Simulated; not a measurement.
**Abstraction of Cl: C2H4Cl2Si + SnCl3 → C2H4ClSi + SnCl4**

Species: C2H4Cl2Si `C=C[SiH](Cl)Cl`, singlet; SnCl3 `[Cl][Sn]([Cl])[Cl]`, doublet; C2H4ClSi `C=C[SiH]Cl`, doublet; SnCl4 (tin tetrachloride) `[Cl][Sn]([Cl])([Cl])[Cl]`, singlet. A radical takes Cl: the energy is the difference in strength between the Si–Cl bond broken and the Sn–Cl bond made.

Shapes, held fixed at every level: PBE0-D4/def2-TZVP. Flexible molecules stand in one conformer, not always the lowest. Programs: an electronic-structure code. Electronic energies: no zero-point or thermal term.

```
                level                    kind  ΔE (kJ/mol)  less CCSD(T)/def2-TZVPP core time (sum over the molecules)
     SPW92/def2-TZVPP                     LDA       +129.6                    +14.2                               20 s
  B3LYP-D4/def2-TZVPP           global hybrid       +126.9                    +11.5                               55 s
r2SCAN0-D4/def2-TZVPP           global hybrid       +116.8                     +1.4                               71 s
   wB97M-V/def2-TZVPP  range-separated hybrid       +128.8                    +13.4                            2.2 min
   wB97X-V/def2-TZVPP  range-separated hybrid       +118.1                     +2.7                               89 s
    B2PLYP/def2-TZVPP           double hybrid       +124.4                     +9.0                               67 s
      CCSD/def2-TZVPP   coupled cluster or CI       +115.3                     -0.1                                  –
   CCSD(T)/def2-TZVPP   coupled cluster or CI       +115.4                      0.0                            8.4 min
```

The highest level, CCSD(T)/def2-TZVPP, gives ΔE = +115.4 kJ/mol; the levels span +115.3 to +129.6. The column of differences is taken from that level and isn't an error. No measured value is set beside it here. Spin contamination: C2H4ClSi (⟨S²⟩ up to 0.87). Open shells run unrestricted unless RO is named. For atoms past krypton def2 sets carry core potentials with scalar relativity. Correlated rows may include outer-core shells of Sn, which these sets cover unevenly. Core time is wall time times threads, on shared x86 and Arm servers, and rough.

Run times: 31 timed runs behind this (inputs of 4 to 9 atoms) took 0.5 to 95 s of wall time each (median 5.5 s), on 4 threads of various AMD EPYC, Arm Neoverse and Intel Xeon processors (where recorded). Among them: B3LYP-D4/def2-TZVPP single point (4 runs), 1.6 to 4.7 s each; r2SCAN0-D4/def2-TZVPP single point (4 runs), 1.7 to 8 s each; wB97X-V/def2-TZVPP single point (4 runs), 2.5 to 8.5 s each; wB97M-V/def2-TZVPP single point (4 runs), 3.5 to 14 s each; PBE0-D4/def2-TZVP vibrational analysis (3 runs), 42 to 82 s each; CCSD(T)/def2-TZVPP single point (4 runs), 29 to 95 s each. This isn't a like-for-like benchmark. Some hosts were shared, so the times are rough. The program was a development build.
